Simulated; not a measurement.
Molecular dynamics of CH3BF2OSi

The input (input.yaml):

```yaml
crystal:
  periodic: [false, false, false]
  atoms:
    - { symbol: F, position_ang: [1.096278, -1.48188, 1.135039] }
    - { symbol: C, position_ang: [0.817435, -0.442664, 0.244472] }
    - { symbol: B, position_ang: [-0.082476, -0.693394, -1.088109] }
    - { symbol: O, position_ang: [-1.037728, 0.249352, -1.00522] }
    - { symbol: Si, position_ang: [-0.579167, 0.797652, 0.578267] }
    - { symbol: F, position_ang: [-0.283289, 2.384189, 0.54568] }
    - { symbol: H, position_ang: [1.756225, 0.083746, -0.008177] }
    - { symbol: H, position_ang: [0.014749, -1.461979, -1.956434] }
    - { symbol: H, position_ang: [-1.613529, 0.518678, 1.537281] }
magnetization:
  spin_polarized: true
basis:
  gaussian: { orbitals: STO-3G }
hamiltonian:
  xc: { name: BHLYP }
md:
  timestep: 0.5
  n_steps: 169
  ensemble: nve
  temperature: 200.0
  initial_velocities: maxwell_boltzmann
  seed: 735713
  masses: [{ species: H, mass: 3.016 }]
```

Command:

```bash
$ dft run input.yaml --threads 1 --pin off --max-ram 2048MiB --backend cpu --events-out ev --progress --plain --runs-dir out
```

It starts from a relaxed structure.

Output, in part (one step line in 6, the closing report, with atoms numbered from 0):

```
md step     0: t =     0.00 fs  T =   200.0 K  F+E_penalty+E_count = -16899.59272275 eV  E_kin = 0.180964 eV  conserved = -16899.41175875 eV  (25 SCF iters)
md step     6: t =     3.00 fs  T =   139.1 K  F+E_penalty+E_count = -16899.53727911 eV  E_kin = 0.125859 eV  conserved = -16899.41142003 eV  (25 SCF iters)
md step    12: t =     6.00 fs  T =    96.2 K  F+E_penalty+E_count = -16899.49846320 eV  E_kin = 0.087001 eV  conserved = -16899.41146185 eV  (24 SCF iters)
md step    18: t =     9.00 fs  T =    76.6 K  F+E_penalty+E_count = -16899.48082698 eV  E_kin = 0.069314 eV  conserved = -16899.41151263 eV  (23 SCF iters)
md step    24: t =    12.00 fs  T =    57.8 K  F+E_penalty+E_count = -16899.46360574 eV  E_kin = 0.052258 eV  conserved = -16899.41134755 eV  (24 SCF iters)
md step    30: t =    15.00 fs  T =   101.3 K  F+E_penalty+E_count = -16899.50321141 eV  E_kin = 0.091629 eV  conserved = -16899.41158271 eV  (24 SCF iters)
md step    36: t =    18.00 fs  T =   107.2 K  F+E_penalty+E_count = -16899.50853766 eV  E_kin = 0.097037 eV  conserved = -16899.41150042 eV  (25 SCF iters)
md step    42: t =    21.00 fs  T =   108.4 K  F+E_penalty+E_count = -16899.50955780 eV  E_kin = 0.098121 eV  conserved = -16899.41143667 eV  (25 SCF iters)
md step    48: t =    24.00 fs  T =   124.2 K  F+E_penalty+E_count = -16899.52398617 eV  E_kin = 0.112336 eV  conserved = -16899.41165008 eV  (24 SCF iters)
md step    54: t =    27.00 fs  T =    72.6 K  F+E_penalty+E_count = -16899.47709089 eV  E_kin = 0.065722 eV  conserved = -16899.41136925 eV  (24 SCF iters)
md step    60: t =    30.00 fs  T =    73.8 K  F+E_penalty+E_count = -16899.47818567 eV  E_kin = 0.066759 eV  conserved = -16899.41142656 eV  (24 SCF iters)
md step    66: t =    33.00 fs  T =   105.6 K  F+E_penalty+E_count = -16899.50720591 eV  E_kin = 0.095588 eV  conserved = -16899.41161743 eV  (24 SCF iters)
md step    72: t =    36.00 fs  T =    88.8 K  F+E_penalty+E_count = -16899.49179523 eV  E_kin = 0.080393 eV  conserved = -16899.41140224 eV  (25 SCF iters)
md step    78: t =    39.00 fs  T =   100.7 K  F+E_penalty+E_count = -16899.50269781 eV  E_kin = 0.091111 eV  conserved = -16899.41158730 eV  (25 SCF iters)
md step    84: t =    42.00 fs  T =    79.9 K  F+E_penalty+E_count = -16899.48371537 eV  E_kin = 0.072252 eV  conserved = -16899.41146322 eV  (23 SCF iters)
md step    90: t =    45.00 fs  T =    75.6 K  F+E_penalty+E_count = -16899.47982361 eV  E_kin = 0.068438 eV  conserved = -16899.41138567 eV  (23 SCF iters)
md step    96: t =    48.00 fs  T =   117.2 K  F+E_penalty+E_count = -16899.51766445 eV  E_kin = 0.106011 eV  conserved = -16899.41165312 eV  (24 SCF iters)
md step   102: t =    51.00 fs  T =    93.7 K  F+E_penalty+E_count = -16899.49616637 eV  E_kin = 0.084754 eV  conserved = -16899.41141218 eV  (24 SCF iters)
md step   108: t =    54.00 fs  T =   106.2 K  F+E_penalty+E_count = -16899.50752911 eV  E_kin = 0.096087 eV  conserved = -16899.41144195 eV  (26 SCF iters)
md step   114: t =    57.00 fs  T =   142.7 K  F+E_penalty+E_count = -16899.54074197 eV  E_kin = 0.129091 eV  conserved = -16899.41165071 eV  (24 SCF iters)
md step   120: t =    60.00 fs  T =   108.7 K  F+E_penalty+E_count = -16899.50974051 eV  E_kin = 0.098316 eV  conserved = -16899.41142447 eV  (25 SCF iters)
md step   126: t =    63.00 fs  T =    96.6 K  F+E_penalty+E_count = -16899.49892320 eV  E_kin = 0.087427 eV  conserved = -16899.41149570 eV  (25 SCF iters)
md step   132: t =    66.00 fs  T =    84.0 K  F+E_penalty+E_count = -16899.48753624 eV  E_kin = 0.076006 eV  conserved = -16899.41152981 eV  (24 SCF iters)
md step   138: t =    69.00 fs  T =    70.9 K  F+E_penalty+E_count = -16899.47545750 eV  E_kin = 0.064114 eV  conserved = -16899.41134371 eV  (25 SCF iters)
md step   144: t =    72.00 fs  T =   118.7 K  F+E_penalty+E_count = -16899.51904577 eV  E_kin = 0.107394 eV  conserved = -16899.41165204 eV  (25 SCF iters)
md step   150: t =    75.00 fs  T =   106.4 K  F+E_penalty+E_count = -16899.50770191 eV  E_kin = 0.096241 eV  conserved = -16899.41146074 eV  (25 SCF iters)
md step   156: t =    78.00 fs  T =   101.1 K  F+E_penalty+E_count = -16899.50290096 eV  E_kin = 0.091474 eV  conserved = -16899.41142720 eV  (24 SCF iters)
md step   162: t =    81.00 fs  T =   120.3 K  F+E_penalty+E_count = -16899.52050722 eV  E_kin = 0.108864 eV  conserved = -16899.41164329 eV  (25 SCF iters)
md step   168: t =    84.00 fs  T =    74.7 K  F+E_penalty+E_count = -16899.47902420 eV  E_kin = 0.067618 eV  conserved = -16899.41140579 eV  (24 SCF iters)
md step   169: t =    84.50 fs  T =    67.1 K  F+E_penalty+E_count = -16899.47205756 eV  E_kin = 0.060699 eV  conserved = -16899.41135860 eV  (27 SCF iters)
Total energy: -16899.47216556 eV, -621.0441472107 hartree
Atom 0 at     1.129816    -1.480755     1.157431 Å, force    -0.166622     0.331533    -0.385140 eV/Å
Atom 1 at     0.773947    -0.469734     0.250539 Å, force     1.357412    -0.422555    -0.101402 eV/Å
Atom 2 at    -0.096897    -0.711365    -1.112994 Å, force    -0.903512     1.437587     1.730884 eV/Å
Atom 3 at    -0.997750     0.298919    -0.990855 Å, force    -0.050632    -0.761434    -1.597094 eV/Å
Atom 4 at    -0.565029     0.789735     0.577680 Å, force    -0.712248     0.433186     0.655094 eV/Å
Atom 5 at    -0.301854     2.387283     0.538066 Å, force     0.100968    -0.230273     0.201556 eV/Å
Atom 6 at     1.683655     0.101642    -0.047347 Å, force    -0.039322    -0.334137     0.178002 eV/Å
Atom 7 at    -0.088875    -1.475520    -1.953498 Å, force     0.201548    -0.618230    -0.729425 eV/Å
Atom 8 at    -1.650497     0.470748     1.474724 Å, force     0.212408     0.164323     0.047525 eV/Å
Dipole moment:    -0.025326     0.206294     0.241578 e Å
```

All steps were run. The conserved energy stayed within 0.049 meV per atom of its start (net change 0.044 meV per atom), so the integration is sound. Over the second half the temperature averaged 0.51 of the 200 K drawn at the start: a run that starts near a minimum puts about half its kinetic energy into the potential. A run of 0.085 ps of so small a system gives no equilibrium averages. Limits of this set-up: minimal basis.

The same pairs are bonded in the first frame and the last. Pairs count as bonded within 1.25 times the sum of covalent radii (0.12 Å more for H–H).

Last frame:

```xyz
9
Properties=species:S:1:pos:R:3
F 1.130 -1.481 1.157
C 0.774 -0.470 0.251
B -0.097 -0.711 -1.113
O -0.998 0.299 -0.991
Si -0.565 0.790 0.578
F -0.302 2.387 0.538
H 1.684 0.102 -0.047
H -0.089 -1.476 -1.954
H -1.651 0.471 1.475
```

Time of the run: 12 min on 1 thread of Intel(R) Xeon(R) Platinum 8259CL CPU @ 2.50GHz (Skylake/Cascade Lake), on a shared host, peak memory 0.16 GiB.
